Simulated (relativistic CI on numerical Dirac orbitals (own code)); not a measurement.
# Level scheme of Lr XXXII

These numbers are calculated, not measured: Dirac-Coulomb-Breit CI, separate exchange-only KLI orbitals for each configuration, model QED (radiative potential, 1s self-energy scaled to tabulated hydrogen-like ionisation energies), unscaled Slater integrals (own radial code, finite nucleus).

Configurations in the expansion (outside the closed core [Kr] 4d10 4f14): 5s2 5p6 5d4, 5s2 5p6 5d3 5f, 5s2 5p5 5d5, 5s2 5p6 5d3 6s, 5s2 5p6 5d3 5g, 5s 5p6 5d5, 5s2 5p6 5d3 6p, 5s2 5p6 5d2 5f 6s, 5s 5p6 5d4 5f, 5s2 5p6 5d2 6s 6p, 5s2 5p6 5d3 6d, 5s2 5p6 5d2 6s2, 5s2 5p6 5d 5f 6s2, 5s2 5p6 5d 5g 6s2, 5s2 5p6 5d 6s2 6p, 5p6 5d6, 5p5 5d7. Double excitations out of closed p, d and f shells are left out; levels of such configurations are missing from the list, as are those of other unlisted configurations, and high levels can miss mixing partners.

The lowest level is 5s2 5p6 5d4 3P_0, with 60 % of that term; Hund's rules for 5s2 5p6 5d4 give 5D with J = 0, of which the calculation keeps J, while another term leads.

```tsv
No.	Configuration	Term	J	E (cm⁻¹)	%	Landé g	Lifetime (s)
1	5s2 5p6 5d4	3P	0	0	60		
2	5s2 5p6 5d4	5D	1	163348	57	1.498	9.46e-06
3	5s2 5p6 5d4	3F	4	194671	28	1.065	
4	5s2 5p6 5d4	5D	2	199781	31	1.199	9.80e-04
5	5s2 5p6 5d4	3F	3	207450	30	1.115	4.71e-02
6	5s2 5p6 5d4	5D	0	347928	67		3.93e-06
7	5s2 5p6 5d4	5D	2	348801	55	1.304	5.46e-06
8	5s2 5p6 5d4	3H	4	357256	40	1.146	9.32e-06
9	5s2 5p6 5d4	5D	3	359801	49	1.187	9.40e-06
10	5s2 5p6 5d4	3H	5	371611	66	1.086	1.86e-05
11	5s2 5p6 5d4	3D	1	380194	43	1.064	9.68e-06
12	5s2 5p6 5d4	1I	6	380753	54	1.073	1.37e-02
13	5s2 5p6 5d4	3F	3	388344	45	1.065	1.41e-05
14	5s2 5p6 5d4	3G	4	391922	53	1.036	4.47e-05
15	5s2 5p6 5d4	3F	2	394133	33	1.078	2.99e-05
16	5s2 5p6 5d4	3F	2	424027	52	0.978	7.62e-06
17	5s2 5p6 5d4	3F	4	435689	65	1.184	2.73e-05
18	5s2 5p6 5d4	1D	2	464183	45	1.110	1.02e-04
19	5s2 5p6 5d4	3P	0	502280	52		2.11e-05
20	5s2 5p6 5d4	5D	4	542851	40	1.175	4.39e-06
21	5s2 5p6 5d4	3F	3	544862	41	1.214	3.92e-06
22	5s2 5p6 5d4	3D	1	556214	47	1.022	3.17e-06
23	5s2 5p6 5d4	3G	5	561966	66	1.141	7.87e-06
24	5s2 5p6 5d4	3H	6	565039	54	1.087	9.37e-06
25	5s2 5p6 5d4	3F	2	578849	46	1.063	4.95e-06
26	5s2 5p6 5d4	3D	3	584180	36	1.090	6.62e-06
27	5s2 5p6 5d4	1S	0	600664	72		8.46e-06
28	5s2 5p6 5d4	3P	1	616530	88	1.406	5.51e-06
29	5s2 5p6 5d4	3F	3	617935	64	1.061	7.74e-06
30	5s2 5p6 5d4	1G	4	621378	64	1.054	6.90e-06
31	5s2 5p6 5d4	1D	2	628067	58	1.122	7.55e-06
32	5s2 5p6 5d4	3F	4	752249	46	1.170	3.08e-06
33	5s2 5p6 5d4	1D	2	773808	32	1.124	3.00e-06
34	5s2 5p6 5d4	3P	0	832074	55		2.46e-06
35	5p5 5d5(4P)	5D°	4	1254514	31	1.349	1.28e-10
36	5p5 5d5(2D)	3P°	2	1272959	24	1.269	1.17e-10
37	5p5 5d5(2D)	3D°	3	1301495	29	1.317	1.27e-10
38	5p5 5d5(2F)	3D°	1	1340102	32	0.827	4.13e-12
39	5p5 5d5(6S)	7P°	4	1405958	39	1.380	1.24e-10
40	5s2 5p5 5d5	5P°	3	1427875	22	1.342	8.73e-11
41	5p5 5d5(4D)	5F°	5	1431574	34	1.267	1.07e-10
42	5p5 5d5(4D)	5P°	2	1434230	20	1.208	3.65e-11
43	5p5 5d5(2G)	3H°	6	1436512	35	1.199	1.58e-10
44	5p5 5d5(4D)	5P°	1	1439959	36	1.614	1.32e-10
45	5p5 5d5(4P)	5D°	3	1442506	27	1.274	4.44e-11
```

Energies count from the lowest computed level; ° marks odd parity; lifetimes are radiative, by E1, M1, E2, M2, E3 decay to levels of this space only; some are left blank where a channel outside the calculation adds to the decay or the decay crosses a small, uncertain gap. Percentages are summed over parent terms; the parents shown are those of the largest component, closed shells are left out there.

The mean weight of the leading LS term, summed over parents, in these 45 levels is 46 %, and that of the leading jj configuration (from the same eigenvectors) 96 %, so jj coupling describes them better and the LS labels are nominal.

At this charge energies of transitions that change n are usually good to better than 1 %, and those within a shell (Δn = 0) to a few per cent. Terms inside the open d or f shell come out 10 to 20 % too wide with unscaled integrals.

LS names give the leading component of a level, which can be under half, so a name can repeat, a term be missing and a line seem to break the LS rules.

Time and hardware: the calculation behind this took 2.1 s (wall time) on one thread of Arm Neoverse V2. The host was shared with other jobs, which can slow a run.
